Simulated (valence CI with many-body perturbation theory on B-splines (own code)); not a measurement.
Energy levels of Cm⁹¹⁺

Computed by configuration interaction combined with many-body perturbation theory (CI+MBPT): three valence electrons over a frozen Dirac-Fock core [He], radial functions for each j: 11 s, 11 p, 10 d, 8 f, 5 g, 2 h, with the one-electron correlation potential Σ1, the two-electron term Σ2, the three-electron term Σ3, Breit, model QED; selected CI, second order for the rest, scaled by the run's own slope (own B-spline code, finite nucleus).

No measured spectrum was set against this ion. As an estimate, large intervals hold to a few tenths of a per cent, small ones and those within an open d or f shell to about a per cent.

Levels 46 to 90 of 201, with energies above the lowest level, (2s^2 2p1/2) J=1/2. "Leading %" is the weight of the configuration and term that name the level; weights of strongly mixed levels are sums over their largest components and can fall short. In the jj column 3d3/2^4 stands for four electrons in 3d with j = 3/2. Lifetimes count E1, E2, E3, M1 and M2 decay at the calculated energies, and are blank where another channel may lead or the interval is too uncertain; long ones can be off by a factor of two.

```csv
No.,Configuration,Term,J,E (× 10³ cm⁻¹),Leading %,Lifetime,g,Leading jj
46,2s 2p 3s,2P°,1/2,206850,89,627 as,0.816,2s 2p3/2 3s (100 %)
47,2s 2p 3p,2D,5/2,206900,44,610 as,1.271,2s 2p3/2 3p1/2 (100 %)
48,2s 2p 3p,4P,3/2,206920,45,1.55 fs,1.590,2s 2p3/2 3p1/2 (100 %)
49,2s 2p 3s,2P°,3/2,206960,82,1.18 fs,1.353,2s 2p3/2 3s (100 %)
50,2s 2p 3p,2P,1/2,207940,46,545 as,1.257,2s 2p3/2 3p1/2 (99 %)
51,2s 2p 3p,2D,3/2,207950,60,823 as,0.946,2s 2p3/2 3p1/2 (99 %)
52,2p2 3s,4P,3/2,209340,88,1.40 fs,1.626,2p1/2 2p3/2 3s (100 %)
53,2p2 3s,2P,1/2,209460,66,704 as,1.269,2p1/2 2p3/2 3s (99 %)
54,2p2 3s,2D,5/2,209470,66,1.27 fs,1.272,2p1/2 2p3/2 3s (100 %)
55,2p2 3s,2D,3/2,209570,64,739 as,0.915,2p1/2 2p3/2 3s (100 %)
56,2p2 3p,4P°,1/2,210120,50,366 as,1.713,2p1/2 2p3/2 3p1/2 (100 %)
57,2p2 3p,4D°,3/2,210160,53,366 as,1.094,2p1/2 2p3/2 3p1/2 (100 %)
58,2p2 3p,2F°,5/2,210240,51,367 as,1.005,2p1/2 2p3/2 3p1/2 (100 %)
59,2p2 3p,2P°,3/2,210910,44,377 as,1.270,2p1/2 2p3/2 3p1/2 (99 %)
60,2s2 4s,2S,1/2,217850,98,1.34 fs,1.979,2s^2 4s (98 %)
61,2s2 4p,2P°,1/2,218290,98,2.31 fs,0.644,2s^2 4p1/2 (98 %)
62,2s 2p 3p,4D,7/2,218690,100,24.9 fs,1.377,2s 2p3/2 3p3/2 (100 %)
63,2s 2p 3p,2P,3/2,218830,55,1.05 fs,1.447,2s 2p3/2 3p3/2 (100 %)
64,2s 2p 3p,4P,5/2,219050,53,1.15 fs,1.366,2s 2p3/2 3p3/2 (100 %)
65,2s 2p 3p,2S,1/2,219110,47,634 as,1.300,2s 2p3/2 3p3/2 (100 %)
66,2s 2p 3d,4D°,5/2,219490,43,185 as,1.189,2s 2p3/2 3d3/2 (100 %)
67,2s 2p 3d,4D°,3/2,219570,43,169 as,1.280,2s 2p3/2 3d3/2 (100 %)
68,2s 2p 3d,2F°,7/2,219570,48,197 as,1.158,2s 2p3/2 3d3/2 (99 %)
69,2s 2p 3d,4P°,1/2,219650,81,184 as,2.071,2s 2p3/2 3d3/2 (100 %)
70,2s 2p 3p,2D,5/2,219840,70,1.12 fs,1.240,2s 2p3/2 3p3/2 (100 %)
71,2s 2p 3p,2P,3/2,220070,56,1.22 fs,1.210,2s 2p3/2 3p3/2 (100 %)
72,2s 2p 3p,2S,1/2,220130,58,4.62 fs,1.703,2s 2p3/2 3p3/2 (99 %)
73,2s 2p 4s,4P°,1/2,220160,77,1.65 fs,2.195,2s 2p1/2 4s (99 %)
74,2s 2p 4s,4P°,3/2,220470,55,936 as,1.473,2s 2p1/2 4s (97 %)
75,2s 2p 4p,4D,1/2,220540,67,1.31 fs,0.359,2s 2p1/2 4p1/2 (100 %)
76,2s 2p 4s,2P°,1/2,220560,86,979 as,0.775,2s 2p1/2 4s (97 %)
77,2s 2p 3d,2D°,3/2,220560,60,181 as,0.899,2s 2p3/2 3d3/2 (96 %)
78,2s 2p 3d,2F°,5/2,220580,68,191 as,0.906,2s 2p3/2 3d3/2 (100 %)
79,2s 2p 3d,2P°,1/2,220720,71,178 as,0.604,2s 2p3/2 3d3/2 (97 %)
80,2s 2p 4p,4D,3/2,220840,38,913 as,1.047,2s 2p1/2 4p1/2 (100 %)
81,2s 2p 4p,4P,1/2,221010,41,1.41 fs,1.735,2s 2p1/2 4p1/2 (99 %)
82,2s 2p 3d,4F°,9/2,222140,100,429 fs,1.288,2s 2p3/2 3d5/2 (100 %)
83,2p2 3p,4D°,5/2,222210,50,740 as,1.380,2p1/2 2p3/2 3p3/2 (96 %)
84,2p2 3p,2P°,1/2,222250,38,808 as,1.518,2p1/2 2p3/2 3p3/2 (97 %)
85,2p2 3p,2D°,3/2,222260,47,748 as,1.081,2p1/2 2p3/2 3p3/2 (89 %)
86,2p2 3p,2F°,7/2,222280,56,613 as,1.192,2p1/2 2p3/2 3p3/2 (85 %)
87,2s 2p 3d,2D°,5/2,222410,38,259 as,1.280,2s 2p3/2 3d5/2 (87 %)
88,2s 2p 3d,4D°,7/2,222500,53,168 as,1.262,2s 2p3/2 3d5/2 (86 %)
89,2p2 3p,4S°,3/2,222580,19,445 as,1.278,2p1/2 2p3/2 3p3/2 (66 %)
90,2s 2p 3d,2D°,3/2,222650,21,342 as,1.290,2s 2p3/2 3d5/2 (55 %)
```

Timing: the calculation behind this took 73 s of wall time on one thread of Arm Neoverse V2. The host was shared with other jobs, which can slow a run.
